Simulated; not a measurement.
# Ligand exchange: C3H5Ga + C2H8BN → C2H3Ga + C3H10BN

Gas-phase species: C3H5Ga `C#[C][GaH][CH3]`, singlet; C2H8BN `BN(C)C`, singlet; C2H3Ga `C#[C][GaH2]`, singlet; C3H10BN `BN(C)CC`, singlet. The partners trade CH3 for H: Ga–CH3 and C–H bonds give way to Ga–H and C–CH3.

Shapes, held fixed at every level: PBE0-D4/def2-TZVP. Flexible molecules stand in one conformer, not always the lowest. Programs: an electronic-structure code. The zero-point and thermal change to 298 K, harmonic and unscaled (PBE0-D4/def2-TZVP), is -3.1 kJ/mol.

```tsv
level	kind	ΔH(298 K) (kJ/mol)	less CCSD(T)/def2-TZVPP
HF/def2-TZVPP	Hartree–Fock	+31.9	-2.5
B3LYP-D4/def2-TZVPP	global hybrid	+34.1	-0.3
PBE0-D4/def2-TZVPP	global hybrid	+32.6	-1.8
B2PLYP/def2-TZVPP	double hybrid	+36.7	+2.3
MP2/def2-SVP	perturbation theory	+25.5	-8.9
MP2/def2-TZVPP	perturbation theory	+37.4	+3.0
CCSD/def2-TZVPP	coupled cluster or CI	+34.3	-0.1
CCSD(T)/def2-TZVPP	coupled cluster or CI	+34.4	0.0
```

The highest level, CCSD(T)/def2-TZVPP, gives ΔH(298 K) = +34.4 kJ/mol; the levels span +25.5 to +37.4. The column of differences is taken from that level and isn't an error. No measured value is set beside it here. Relativity is left out for Ga. Outer-core shells of Ga are correlated, in sets that cover them unevenly.

Time and hardware: 24 timed runs behind this (inputs of 6 to 15 atoms) took 0.8 s to 17 min of wall time each (median 9.8 s), on 2 to 4 threads of Arm Neoverse V2 or Intel Xeon at 2.5 GHz (where recorded). Some hosts were shared, and the program was a development build.
